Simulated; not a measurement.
All-electron atom: No XXXVII in [Xe] 4f10 6s2 (not the ground configuration).

All-electron calculation, Dirac Kohn-Sham, BLYP, spin-unpolarised, spherical densities, finite nucleus; open shells are shared between the two j in proportion to 2j + 1; Fermi nuclear charge, rms radius 5.9 fm (estimated from 0.836 A^(1/3) + 0.57 fm). Program: a radial shooting solver on a logarithmic mesh with Libxc functionals.

Energy parts (eV):
total: -980853.50
kinetic: 1288050.92
electron-nucleus: -2523870.94
Hartree: 269300.23
exchange-correlation: -14333.71

Orbitals (lengths in bohr, moments of r in powers of bohr; r(90%) holds 90 % of the orbital's charge):
| orbital | occ. | eigenvalue (eV) | <r> | r(90%) | <r^2> | <r^4> | small-component weight |
|---|---|---|---|---|---|---|---|
| 1s1/2 | 2 | -150812.0 | 0.01162 | 0.0218 | 0.0001930 | 1.109e-07 | 1.63e-01 |
| 2s1/2 | 2 | -30423.75 | 0.04785 | 0.0764 | 0.002789 | 0.00001418 | 3.92e-02 |
| 2p1/2 | 2 | -29537.02 | 0.03805 | 0.0654 | 0.001866 | 7.781e-06 | 3.96e-02 |
| 2p3/2 | 4 | -23051.86 | 0.04974 | 0.0810 | 0.003019 | 0.00001798 | 3.18e-02 |
| 3s1/2 | 2 | -8904.909 | 0.1251 | 0.185 | 0.01809 | 0.0004996 | 1.37e-02 |
| 3p1/2 | 2 | -8489.756 | 0.1166 | 0.177 | 0.01603 | 0.0004131 | 1.37e-02 |
| 3p3/2 | 4 | -6948.325 | 0.1373 | 0.206 | 0.02195 | 0.0007529 | 1.14e-02 |
| 3d3/2 | 4 | -6299.457 | 0.1177 | 0.183 | 0.01624 | 0.0004622 | 1.13e-02 |
| 3d5/2 | 6 | -6007.711 | 0.1235 | 0.190 | 0.01777 | 0.0005437 | 1.08e-02 |
| 4s1/2 | 2 | -3293.698 | 0.2654 | 0.379 | 0.07964 | 0.009008 | 5.39e-03 |
| 4p1/2 | 2 | -3099.275 | 0.2613 | 0.378 | 0.07787 | 0.008801 | 5.30e-03 |
| 4p3/2 | 4 | -2654.865 | 0.2978 | 0.428 | 0.1006 | 0.01452 | 4.46e-03 |
| 4d3/2 | 4 | -2350.626 | 0.2886 | 0.425 | 0.09572 | 0.01375 | 4.25e-03 |
| 4d5/2 | 6 | -2270.325 | 0.2985 | 0.438 | 0.1022 | 0.01559 | 4.07e-03 |
| 4f5/2 | 4.28571 | -1878.867 | 0.2751 | 0.416 | 0.08682 | 0.01238 | 3.75e-03 |
| 4f7/2 | 5.71429 | -1855.139 | 0.2796 | 0.422 | 0.08952 | 0.01309 | 3.67e-03 |
| 5s1/2 | 2 | -1569.537 | 0.4992 | 0.696 | 0.2782 | 0.1048 | 2.29e-03 |
| 5p1/2 | 2 | -1481.291 | 0.5047 | 0.708 | 0.2855 | 0.1114 | 2.22e-03 |
| 5p3/2 | 4 | -1330.569 | 0.5590 | 0.781 | 0.3497 | 0.1659 | 1.95e-03 |
| 5d3/2 | 0 | -1194.112 | 0.5711 | 0.808 | 0.3675 | 0.1867 | 1.81e-03 |
| 5d5/2 | 0 | -1166.839 | 0.5851 | 0.826 | 0.3855 | 0.2049 | 1.75e-03 |
| 6s1/2 | 2 | -918.3255 | 0.8255 | 1.13 | 0.7578 | 0.7577 | 1.21e-03 |
| 6p1/2 | 0 | -874.7718 | 0.8418 | 1.16 | 0.7901 | 0.8279 | 1.18e-03 |
| 6p3/2 | 0 | -807.0532 | 0.9125 | 1.26 | 0.9281 | 1.139 | 1.07e-03 |

The highest occupied level is 6s1/2 at -918.33 eV. The configuration is held as typed, so some empty levels lie below it. The density falls to 0.001 e/bohr^3 at r = 1.60 bohr.

Time and hardware: the calculation behind this took 0.12 s on one thread (processor not recorded).
